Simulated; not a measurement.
Program: an electronic-structure code. Geometries: PBE0-D4/def2-TZVP. ΔE: electronic, gas phase. CCSD(T)/CBS is the MP2 limit (def2-TZVPP, def2-QZVPP) plus CCSD(T) − MP2 in def2-TZVPP, frozen cores. This one scheme is used for every species. Functionals use def2-TZVPP. B3LYP here is the variant with VWN-RPA as its local correlation; programs differ in this. def2 core potentials past Kr. For Sb outer-core shells are correlated without core-valence functions, which leaves a few kJ/mol of doubt a bond. One conformer a species, not always the lowest.

`[OH][Sb]([OH])[SiH2]S` + `C=N` → `C=N[SiH2]S` + `[OH][SbH][OH]`  (cleavage of the Si–Sb bond)

`[OH][Sb]([OH])[SiH2]S`:

```xyz
10

O    -0.880   -0.623    2.021
Sb    0.009    1.024    1.391
O    -1.339    1.614    0.101
Si    1.215   -0.486   -0.374
S    -0.135   -0.723   -2.035
H    -1.494   -0.443    2.738
H    -1.488    0.930   -0.568
H     1.445   -1.849    0.166
H     2.498    0.087   -0.864
H     0.169    0.470   -2.576
```

`C=N`:

```xyz
5

C     0.376    0.065    0.082
N    -0.855    0.119    0.351
H     0.800   -0.364   -0.834
H     1.090    0.471    0.801
H    -1.411   -0.291   -0.400
```

`C=N[SiH2]S`:

```xyz
9

C     1.288    0.441   -1.180
N     0.901   -0.115   -0.120
Si   -0.761   -0.469    0.249
S    -1.383    0.648    1.950
H     0.616    0.761   -1.993
H     2.353    0.639   -1.344
H    -0.835   -1.928    0.500
H    -1.704   -0.066   -0.832
H    -0.476    0.088    2.770
```

`[OH][SbH][OH]`:

Z-matrix (Å, degrees):
```
Sb
O 1 1.962
O 1 1.962 2 98.8
H 1 1.708 2 90.7 3 90.8
H 2 0.960 1 111.6 3 103.5
H 3 0.960 1 111.6 2 -103.5
```

| level | ΔE (kJ/mol) | difference from CCSD(T)/CBS |
| --- | --- | --- |
| revPBE-D4 | 7.9 | 13.0 |
| B3LYP-D4 | -3.8 | 1.3 |
| r2SCAN0-D4 | -7.2 | -2.1 |
| CAM-B3LYP-D4 | -12.3 | -7.2 |
| r2SCAN | -6.4 | -1.3 |
| r2SCANh | -7.4 | -2.3 |
| RPA@PBE/def2-TZVPP | -11.2 | -6.1 |
| MP2/def2-SVP | -7.6 | -2.5 |
| CCSD/def2-SVP | -4.2 | 0.9 |
| CCSD(T)/def2-SVP | -2.0 | 3.1 |
| HF/def2-TZVPP | -33.7 | -28.6 |
| CCSD(T)/def2-TZVPP | -9.5 | -4.4 |
| MP2/def2-QZVPP | -10.4 | -5.3 |
| HF/CBS(def2) | -36.7 | -31.6 |
| MP2/CBS(def2) | -7.6 | -2.5 |
| CCSD/CBS(def2) | -9.2 | -4.1 |
| CCSD(T)/CBS | -5.1 | 0 |

Largest T1 diagnostic among the species: 0.015.

At CCSD(T), def2-SVP lies +3.1 kJ/mol from the extrapolated value and def2-TZVPP −4.4 kJ/mol. The D4 term adds +8.5 kJ/mol with B3LYP and +4.8 kJ/mol with PBE0; it sums over pairs of atoms, weighted by their polarisabilities, and B3LYP, whose exchange is more repulsive, gets the larger term. From PBE to PBE0 (25 % exact exchange), in def2-TZVPP and without D4, ΔE moves by −5.9 kJ/mol.

CCSD(T)/CBS has its own doubt, a few kJ/mol and more with outer-core shells, so smaller differences from it don't rank the levels.

Wall times of runs on species here (5 to 10 atoms): revPBE-D4/def2-TZVPP single point (4 runs), 1.1 to 2.6 s each; CCSD(T)/def2-SVP single point (4 runs), 0.6 to 8.5 s each; CAM-B3LYP-D4/def2-TZVPP single point (4 runs), 1.2 to 5.5 s each; MP2/def2-QZVPP single point (3 runs), 8.5 to 26 s each; PBE0-D4/def2-TZVP relaxation (4 runs), 8.5 to 81 s each; PBE0-D4/def2-TZVP vibrational analysis (4 runs), 11 s to 3.5 min each. They ran on 2 to 4 threads of Arm Neoverse V2 or Intel Xeon Platinum 8488C (where recorded). Some hosts were shared, and the program was a development build.
